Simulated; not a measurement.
# Nudged elastic band run: ClH₆OW

input.yaml

```yaml
crystal:
  periodic: [false, false, false]
  atoms:
    - { symbol: W, position_ang: [-0.053666, -0.464043, 0.679356] }
    - { symbol: H, position_ang: [0.287527, 1.470431, 0.36463] }
    - { symbol: H, position_ang: [1.480969, 0.166051, 0.380135] }
    - { symbol: H, position_ang: [-0.521357, 1.461918, 0.432173] }
    - { symbol: H, position_ang: [-1.439154, 0.015657, -0.16954] }
    - { symbol: O, position_ang: [-0.238632, -2.320813, 0.663368] }
    - { symbol: H, position_ang: [0.378883, -3.042123, 0.47614] }
    - { symbol: H, position_ang: [0.244944, -0.042012, -0.944152] }
    - { symbol: Cl, position_ang: [0.242086, 0.257835, 2.880189] }
magnetization:
  spin_polarized: true
  initial_magnetization: 1
basis:
  gaussian: { orbitals: def2-SVP }
hamiltonian:
  xc: r2scan
  dispersion: d4
neb:
  order_check: false
  images: 5
  f_tol: 0.05
  max_iterations: 60
  final_atoms:
    - { symbol: W, position_ang: [0.13575729, -0.45545031, 0.69169057] }
    - { symbol: H, position_ang: [-0.33408426, 1.44299721, 0.32733531] }
    - { symbol: H, position_ang: [1.56319442, 0.14355037, 0.00305784] }
    - { symbol: H, position_ang: [0.45754936, 1.50446421, 0.49389021] }
    - { symbol: H, position_ang: [-1.40254989, 0.041985, 0.21373192] }
    - { symbol: O, position_ang: [0.48172862, -2.28895498, 0.705794] }
    - { symbol: H, position_ang: [-0.04037258, -3.06150155, 0.44703487] }
    - { symbol: H, position_ang: [-0.0080051, -0.05640616, -0.95848872] }
    - { symbol: Cl, position_ang: [-0.47161785, 0.23221721, 2.83825299] }
  initial_path:
    images:
      - { positions_ang: [[-0.053666, -0.464043, 0.679356], [0.287527, 1.470431, 0.36463], [1.480969, 0.166051, 0.380135], [-0.521357, 1.461918, 0.432173], [-1.439154, 0.015657, -0.16954], [-0.238632, -2.320813, 0.663368], [0.378883, -3.042123, 0.47614], [0.244944, -0.042012, -0.944152], [0.242086, 0.257835, 2.880189]] }
      - { positions_ang: [[-0.0412439, -0.33136433, 0.44351218], [0.20063382, 1.03691965, 0.88547694], [1.55495544, 0.09704071, 0.23034936], [-0.36295663, 1.52175633, 0.21027785], [-1.5380119, -0.01990671, -0.10873633], [-0.15336715, -2.21115549, 0.51005386], [0.39378694, -2.76690532, 0.68421804], [0.14524312, -0.11866596, -1.20789511], [0.18256026, 0.29518214, 3.1150422]] }
      - { positions_ang: [[-0.02882179, -0.19868567, 0.20766837], [0.11374065, 0.60340829, 1.40632388], [1.62894188, 0.02803042, 0.08056372], [-0.20455627, 1.58159465, -0.0116173], [-1.63686981, -0.05547042, -0.04793265], [-0.06810231, -2.10149798, 0.35673973], [0.40869088, -2.49168765, 0.89229607], [0.04554224, -0.19531993, -1.47163822], [0.12303452, 0.33252928, 3.34989541]] }
      - { positions_ang: [[-0.01639969, -0.066007, -0.02817545], [0.02684747, 0.16989694, 1.92717081], [1.70292832, -0.04097987, -0.06922192], [-0.0461559, 1.64143298, -0.23351245], [-1.73572771, -0.09103413, 0.01287102], [0.01716254, -1.99184047, 0.20342559], [0.42359482, -2.21646997, 1.10037411], [-0.05415864, -0.27197389, -1.73538133], [0.06350878, 0.36987642, 3.58474861]] }
      - { positions_ang: [[0.0343193, -0.19582144, 0.21177989], [-0.0934631, 0.59426369, 1.39389231], [1.65635036, 0.02053021, -0.04512867], [0.12174585, 1.59577672, 0.0089551], [-1.62466844, -0.04669442, 0.07982465], [0.1720179, -2.09087864, 0.37088173], [0.26893902, -2.49814716, 0.88259437], [-0.03877413, -0.20011798, -1.47641713], [-0.11486677, 0.32399002, 3.33591674]] }
      - { positions_ang: [[0.08503829, -0.32563587, 0.45173523], [-0.21377368, 1.01863045, 0.86061381], [1.60977239, 0.08204029, -0.02103541], [0.2896476, 1.55012047, 0.25142266], [-1.51360916, -0.00235471, 0.14677829], [0.32687326, -2.18991681, 0.53833787], [0.11428322, -2.77982436, 0.66481462], [-0.02338961, -0.12826207, -1.21745292], [-0.29324231, 0.27810361, 3.08708486]] }
      - { positions_ang: [[0.13575729, -0.45545031, 0.69169057], [-0.33408426, 1.44299721, 0.32733531], [1.56319442, 0.14355037, 0.00305784], [0.45754936, 1.50446421, 0.49389021], [-1.40254989, 0.041985, 0.21373192], [0.48172862, -2.28895498, 0.705794], [-0.04037258, -3.06150155, 0.44703487], [-0.0080051, -0.05640616, -0.95848872], [-0.47161785, 0.23221721, 2.83825299]] }
```

Command:

```bash
$ dft run input.yaml --threads 4 --pin off --max-ram 5120MiB --backend cpu --events-out ev --progress --plain --runs-dir out
```

Output, in part (warnings, iteration lines):

```
NEB end point (image 0): max|allowed force component| = 1.293e-2 eV/Å (the criterion of neb.relax_end_points is 1.000e-2)
NEB end point (image 6): max|allowed force component| = 9.840e-3 eV/Å (the criterion of neb.relax_end_points is 1.000e-2)
NEB iter   1: max|band force component| = 5.886e1 eV/Å  barrier→ = 12.2180 eV  barrier← = 12.2181 eV  Δτ_max = 0.2000 Å  (1255 SCF iters)
NEB iter   2: max|band force component| = 6.198e0 eV/Å  barrier→ = 4.9706 eV  barrier← = 4.9706 eV  Δτ_max = 0.2000 Å  (270 SCF iters)
NEB iter   3: max|band force component| = 7.159e0 eV/Å  barrier→ = 3.4901 eV  barrier← = 3.4902 eV  Δτ_max = 0.1020 Å  (240 SCF iters)
NEB iter   4: max|band force component| = 2.753e0 eV/Å  barrier→ = 2.7101 eV  barrier← = 2.7102 eV  Δτ_max = 0.2000 Å  (239 SCF iters)
NEB iter   5: max|band force component| = 2.055e0 eV/Å  barrier→ = 1.9395 eV  barrier← = 1.9396 eV  Δτ_max = 0.1063 Å  (220 SCF iters)
NEB iter   6: max|band force component| = 1.336e0 eV/Å  barrier→ = 1.7239 eV  barrier← = 1.7239 eV  Δτ_max = 0.1028 Å  (211 SCF iters)
NEB iter   7: max|band force component| = 1.372e0 eV/Å  barrier→ = 1.6348 eV  barrier← = 1.6349 eV  Δτ_max = 0.0501 Å  (207 SCF iters)
NEB iter   8: max|band force component| = 6.664e-1 eV/Å  barrier→ = 1.5849 eV  barrier← = 1.5850 eV  Δτ_max = 0.1002 Å  (195 SCF iters)
NEB iter   9: max|band force component| = 7.760e-1 eV/Å  barrier→ = 1.5173 eV  barrier← = 1.5173 eV  Δτ_max = 0.0505 Å  (200 SCF iters)
NEB iter  10: max|band force component| = 6.122e-1 eV/Å  barrier→ = 1.4910 eV  barrier← = 1.4910 eV  Δτ_max = 0.1001 Å  (194 SCF iters)
NEB iter  11: max|band force component| = 3.459e-1 eV/Å  barrier→ = 1.4389 eV  barrier← = 1.4389 eV  CI = image 3  Δτ_max = 0.1005 Å  (201 SCF iters)
NEB iter  12: max|band force component| = 4.053e-1 eV/Å  barrier→ = 1.4186 eV  barrier← = 1.4186 eV  CI = image 3  Δτ_max = 0.0502 Å  (201 SCF iters)
NEB iter  13: max|band force component| = 4.080e-1 eV/Å  barrier→ = 1.4192 eV  barrier← = 1.4192 eV  CI = image 3  Δτ_max = 0.0498 Å  (191 SCF iters)
NEB iter  14: max|band force component| = 3.673e-1 eV/Å  barrier→ = 1.4271 eV  barrier← = 1.4271 eV  CI = image 3  Δτ_max = 0.0501 Å  (191 SCF iters)
NEB iter  15: max|band force component| = 4.145e-1 eV/Å  barrier→ = 1.4345 eV  barrier← = 1.4345 eV  CI = image 3  Δτ_max = 0.1005 Å  (190 SCF iters)
NEB iter  16: max|band force component| = 4.774e-1 eV/Å  barrier→ = 1.4532 eV  barrier← = 1.4532 eV  CI = image 3  Δτ_max = 0.1005 Å  (203 SCF iters)
NEB iter  17: max|band force component| = 6.793e-1 eV/Å  barrier→ = 1.4669 eV  barrier← = 1.4670 eV  CI = image 3  Δτ_max = 0.1025 Å  (201 SCF iters)
NEB iter  18: max|band force component| = 6.544e-1 eV/Å  barrier→ = 1.4775 eV  barrier← = 1.4776 eV  CI = image 3  Δτ_max = 0.1023 Å  (205 SCF iters)
NEB iter  19: max|band force component| = 5.803e-1 eV/Å  barrier→ = 1.4837 eV  barrier← = 1.4837 eV  CI = image 3  Δτ_max = 0.1012 Å  (205 SCF iters)
NEB iter  20: max|band force component| = 5.138e-1 eV/Å  barrier→ = 1.4924 eV  barrier← = 1.4925 eV  CI = image 3  Δτ_max = 0.1012 Å  (195 SCF iters)
NEB iter  21: max|band force component| = 4.355e-1 eV/Å  barrier→ = 1.4923 eV  barrier← = 1.4924 eV  CI = image 3  Δτ_max = 0.0505 Å  (194 SCF iters)
NEB iter  22: max|band force component| = 3.503e-1 eV/Å  barrier→ = 1.4938 eV  barrier← = 1.4939 eV  CI = image 3  Δτ_max = 0.0499 Å  (188 SCF iters)
NEB iter  23: max|band force component| = 3.480e-1 eV/Å  barrier→ = 1.4962 eV  barrier← = 1.4963 eV  CI = image 3  Δτ_max = 0.0503 Å  (187 SCF iters)
NEB iter  24: max|band force component| = 2.916e-1 eV/Å  barrier→ = 1.4979 eV  barrier← = 1.4980 eV  CI = image 3  Δτ_max = 0.0505 Å  (188 SCF iters)
NEB iter  25: max|band force component| = 2.832e-1 eV/Å  barrier→ = 1.4970 eV  barrier← = 1.4971 eV  CI = image 3  Δτ_max = 0.0502 Å  (186 SCF iters)
NEB iter  26: max|band force component| = 2.722e-1 eV/Å  barrier→ = 1.4906 eV  barrier← = 1.4907 eV  CI = image 3  Δτ_max = 0.0501 Å  (189 SCF iters)
NEB iter  27: max|band force component| = 2.446e-1 eV/Å  barrier→ = 1.4836 eV  barrier← = 1.4837 eV  CI = image 3  Δτ_max = 0.0500 Å  (194 SCF iters)
NEB iter  28: max|band force component| = 2.375e-1 eV/Å  barrier→ = 1.4768 eV  barrier← = 1.4769 eV  CI = image 3  Δτ_max = 0.0503 Å  (190 SCF iters)
NEB iter  29: max|band force component| = 2.227e-1 eV/Å  barrier→ = 1.4728 eV  barrier← = 1.4729 eV  CI = image 3  Δτ_max = 0.1003 Å  (194 SCF iters)
NEB iter  30: max|band force component| = 3.362e-1 eV/Å  barrier→ = 1.4675 eV  barrier← = 1.4675 eV  CI = image 3  Δτ_max = 0.0994 Å  (188 SCF iters)
NEB iter  31: max|band force component| = 3.370e-1 eV/Å  barrier→ = 1.4545 eV  barrier← = 1.4545 eV  CI = image 3  Δτ_max = 0.0996 Å  (194 SCF iters)
NEB iter  32: max|band force component| = 4.236e-1 eV/Å  barrier→ = 1.4432 eV  barrier← = 1.4433 eV  CI = image 3  Δτ_max = 0.1010 Å  (190 SCF iters)
NEB iter  33: max|band force component| = 8.082e-1 eV/Å  barrier→ = 1.4674 eV  barrier← = 1.4674 eV  CI = image 3  Δτ_max = 0.0504 Å  (190 SCF iters)
NEB iter  34: max|band force component| = 7.268e-1 eV/Å  barrier→ = 1.4604 eV  barrier← = 1.4605 eV  CI = image 3  Δτ_max = 0.0501 Å  (187 SCF iters)
NEB iter  35: max|band force component| = 7.742e-1 eV/Å  barrier→ = 1.4555 eV  barrier← = 1.4556 eV  CI = image 3  Δτ_max = 0.1001 Å  (186 SCF iters)
NEB iter  36: max|band force component| = 5.975e-1 eV/Å  barrier→ = 1.4362 eV  barrier← = 1.4363 eV  CI = image 3  Δτ_max = 0.1992 Å  (189 SCF iters)
NEB iter  37: max|band force component| = 5.289e-1 eV/Å  barrier→ = 1.4119 eV  barrier← = 1.4120 eV  CI = image 3  Δτ_max = 0.2000 Å  (189 SCF iters)
NEB iter  38: max|band force component| = 6.682e-1 eV/Å  barrier→ = 1.4174 eV  barrier← = 1.4175 eV  CI = image 3  Δτ_max = 0.0782 Å  (193 SCF iters)
NEB iter  39: max|band force component| = 2.266e-1 eV/Å  barrier→ = 1.3983 eV  barrier← = 1.3984 eV  CI = image 3  Δτ_max = 0.2000 Å  (194 SCF iters)
NEB iter  40: max|band force component| = 4.168e-1 eV/Å  barrier→ = 1.4196 eV  barrier← = 1.4196 eV  CI = image 3  Δτ_max = 0.1010 Å  (196 SCF iters)
NEB iter  41: max|band force component| = 1.942e-1 eV/Å  barrier→ = 1.4027 eV  barrier← = 1.4028 eV  CI = image 3  Δτ_max = 0.2000 Å  (197 SCF iters)
NEB iter  42: max|band force component| = 3.778e-1 eV/Å  barrier→ = 1.4272 eV  barrier← = 1.4273 eV  CI = image 3  Δτ_max = 0.0994 Å  (213 SCF iters)
NEB iter  43: max|band force component| = 3.315e-1 eV/Å  barrier→ = 1.4439 eV  barrier← = 1.4439 eV  CI = image 3  Δτ_max = 0.1004 Å  (202 SCF iters)
NEB iter  44: max|band force component| = 3.298e-1 eV/Å  barrier→ = 1.4392 eV  barrier← = 1.4393 eV  CI = image 3  Δτ_max = 0.1007 Å  (204 SCF iters)
NEB iter  45: max|band force component| = 3.381e-1 eV/Å  barrier→ = 1.4514 eV  barrier← = 1.4514 eV  CI = image 3  Δτ_max = 0.0500 Å  (197 SCF iters)
NEB iter  46: max|band force component| = 3.153e-1 eV/Å  barrier→ = 1.4603 eV  barrier← = 1.4603 eV  CI = image 3  Δτ_max = 0.0502 Å  (193 SCF iters)
NEB iter  47: max|band force component| = 2.682e-1 eV/Å  barrier→ = 1.4692 eV  barrier← = 1.4692 eV  CI = image 3  Δτ_max = 0.0506 Å  (189 SCF iters)
NEB iter  48: max|band force component| = 2.291e-1 eV/Å  barrier→ = 1.4799 eV  barrier← = 1.4800 eV  CI = image 3  Δτ_max = 0.0509 Å  (187 SCF iters)
NEB iter  49: max|band force component| = 2.244e-1 eV/Å  barrier→ = 1.4915 eV  barrier← = 1.4916 eV  CI = image 3  Δτ_max = 0.0501 Å  (189 SCF iters)
NEB iter  50: max|band force component| = 2.256e-1 eV/Å  barrier→ = 1.5046 eV  barrier← = 1.5047 eV  CI = image 3  Δτ_max = 0.0500 Å  (189 SCF iters)
NEB iter  51: max|band force component| = 2.505e-1 eV/Å  barrier→ = 1.5189 eV  barrier← = 1.5189 eV  CI = image 3  Δτ_max = 0.1001 Å  (187 SCF iters)
NEB iter  52: max|band force component| = 2.641e-1 eV/Å  barrier→ = 1.5503 eV  barrier← = 1.5504 eV  CI = image 3  Δτ_max = 0.0997 Å  (195 SCF iters)
NEB iter  53: max|band force component| = 3.057e-1 eV/Å  barrier→ = 1.5886 eV  barrier← = 1.5886 eV  CI = image 3  Δτ_max = 0.1000 Å  (189 SCF iters)
NEB iter  54: max|band force component| = 3.401e-1 eV/Å  barrier→ = 1.6323 eV  barrier← = 1.6324 eV  CI = image 3  Δτ_max = 0.1016 Å  (196 SCF iters)
NEB iter  55: max|band force component| = 4.655e-1 eV/Å  barrier→ = 1.6873 eV  barrier← = 1.6874 eV  CI = image 3  Δτ_max = 0.1021 Å  (192 SCF iters)
NEB iter  56: max|band force component| = 4.691e-1 eV/Å  barrier→ = 1.7418 eV  barrier← = 1.7418 eV  CI = image 3  Δτ_max = 0.1008 Å  (200 SCF iters)
NEB iter  57: max|band force component| = 5.091e-1 eV/Å  barrier→ = 1.8229 eV  barrier← = 1.8230 eV  CI = image 3  Δτ_max = 0.2000 Å  (199 SCF iters)
NEB iter  58: max|band force component| = 1.089e0 eV/Å  barrier→ = 2.0309 eV  barrier← = 2.0310 eV  CI = image 3  Δτ_max = 0.1003 Å  (206 SCF iters)
NEB iter  59: max|band force component| = 5.888e-1 eV/Å  barrier→ = 2.0301 eV  barrier← = 2.0302 eV  CI = image 3  Δτ_max = 0.2000 Å  (200 SCF iters)
NEB iter  60: max|band force component| = 9.708e-1 eV/Å  barrier→ = 2.3139 eV  barrier← = 2.3140 eV  CI = image 3  Δτ_max = 0.1000 Å  (214 SCF iters)
Error: NEB band did not converge after 60 iterations: max|band force component| = 9.71e-1 eV/Å (threshold 5.0e-2); raise `neb.max_iterations` in a new run, which can start from the last band evaluated (`neb.initial_path`, with `crystal.atoms` and `neb.final_atoms` set to its first and last images), …
```

It did not converge within its limit. The band didn't meet its force threshold, so its energies are provisional: the largest band force was still 0.97 eV/Å, and over the last iterations the top moved between 2.03 and 2.31 eV. Neighbouring images lie up to 1.9 Å apart, so the band is torn or far too coarse.

Final band:

```json
{"image": "0", "path coordinate (Å)": "0.00", "energy (kJ/mol)": "0.0"}
{"image": "1", "path coordinate (Å)": "1.85", "energy (kJ/mol)": "25.8"}
{"image": "2", "path coordinate (Å)": "3.70", "energy (kJ/mol)": "107.1"}
{"image": "3", "path coordinate (Å)": "5.56", "energy (kJ/mol)": "223.3"}
{"image": "4", "path coordinate (Å)": "6.96", "energy (kJ/mol)": "81.0"}
{"image": "5", "path coordinate (Å)": "8.41", "energy (kJ/mol)": "59.3"}
{"image": "6", "path coordinate (Å)": "9.87", "energy (kJ/mol)": "0.0"}
```

The run took 19 min on 4 threads of Arm Neoverse V1, on a shared host, peak memory 0.33 GiB.
